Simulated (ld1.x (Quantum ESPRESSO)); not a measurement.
**Building the RRKJ potential for K (Z = 19) (PBE, scalar-relativistic).**

ld1.x (Quantum ESPRESSO) 7.5 input, shortened:

```
&input
   title='K', zed=19., rel=1, dft='PBE', iswitch=3,
   config='[Ar] 3d-2 4s1 4p0 4f-2'
 /
 &inputp
   pseudotype=2, tm=.false., lloc=0,
   nlcc=.true., rcore=1.30
 /
4
3P  2  1   6.00   0.00  2.30  2.30  0.0
3D  3  2  -2.00  -0.15  2.50  2.50  0.0
4F  4  3  -2.00   0.05  2.00  2.00  0.0
3S  1  0   2.00   0.00  1.80  1.80  0.0
 &test
   configts(1)='3s2 3p6 4s1 4p0'
 /
```

Occupied shells without a wave of their own: 4s. They enter only through the test configuration that unscreens the potential, and ld1.x also counts them in the model core charge.

All-electron outer shells of the reference configuration (PBE, scalar-relativistic, ld1.x):

| shell | level (eV) | outermost node (bohr) | outermost maximum (bohr) |
| --- | --- | --- | --- |
| 2s | -353.41 | 0.11 | 0.32 |
| 2p | -280.12 | – | 0.26 |
| 3s | -35.34 | 0.48 | 1.08 |
| 3p | -18.81 | 0.45 | 1.15 |
| 4s | -2.32 | 1.59 | 4.18 |
| 4p | -0.80 | 1.88 | 5.71 |

(1) Does the generator finish with these settings?

Results:

(1) No. ld1.x (Quantum ESPRESSO) 7.5 stopped with "compute_chi: n is too large": near the origin the numerical χ = (ε − T − V_loc)φ did not join its small-r series within 0.05 bohr.

Run time: the run behind this lasted 0.11 s of wall time on one thread (processor not recorded).
